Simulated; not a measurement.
Zr IV, 37 electrons, occupied as [Kr] 4d0.5 4f0.5 (fractional occupations, a model configuration).

Calculated with a radial shooting solver on a logarithmic mesh with Libxc functionals: scalar-relativistic Kohn-Sham, r2SCAN, spin-polarised, spherical densities, finite nucleus; open shells are filled with parallel spins first (spin-orbit coupling, left out, can overturn this in heavy ions); meta-GGA in the generalised Kohn-Sham scheme; Fermi nuclear charge, rms radius 4.2694 fm.

Energy parts (hartree):
| part | energy |
|---|---|
| total | -3597.15205 |
| kinetic | 3698.85315 |
| electron-nucleus | -8618.93365 |
| Hartree | 1436.40320 |
| exchange-correlation | -113.47474 |

Orbitals (lengths in bohr, moments of r in powers of bohr; r(90%) holds 90 % of the orbital's charge):
orbital  occ.  eigenvalue (hartree)      <r>     <r^2>  r(90%)
1s up       1             -657.7260  0.03707  0.001854  0.0664
1s down     1             -657.7263  0.03707  0.001854  0.0664
2s up       1             -92.56403   0.1625   0.03113   0.251
2s down     1             -92.56113   0.1625   0.03113   0.251
2p up       3             -82.58135   0.1417   0.02455   0.231
2p down     3             -82.57936   0.1417   0.02455   0.231
3s up       1             -16.32609   0.4572    0.2397   0.676
3s down     1             -16.32501   0.4573    0.2397   0.676
3p up       3             -13.03960   0.4613    0.2479   0.698
3p down     3             -13.03823   0.4613    0.2479   0.698
3d up       5              -7.66568   0.4522    0.2473   0.726
3d down     5              -7.66315   0.4522    0.2472   0.726
4s up       1              -3.18044    1.201     1.630    1.75
4s down     1              -3.16403    1.199     1.625    1.74
4p up       3              -2.32727    1.332     2.020    1.96
4p down     3              -2.30694    1.327     2.004    1.95
4d up     0.5              -1.12406    1.783     3.718    2.74
4d down     0              -1.08256    1.736     3.513    2.65
4f up     0.5              -0.40486    4.262     20.72    6.38

The highest occupied level is 4f up at -11.017 eV. The configuration is held as typed, so some empty levels lie below it. The density falls to 0.001 e/bohr^3 at r = 3.57 bohr. The spin density at the nucleus is -0.6207 e/bohr^3 (1s 0.0104, 2s -0.1470, 3s 0.1049, 4s -0.5889). The electron density at the nucleus is 7.605e+04 e/bohr^3 (large components only). Summed over all electrons, <r^2> = 32.20 bohr^2, which gives a Langevin (diamagnetic) susceptibility term of -25.5 x 10^-6 cm^3/mol. Spin moment in Bohr magnetons: 1.

The run behind this took 0.19 s of wall time on one thread (processor not recorded).
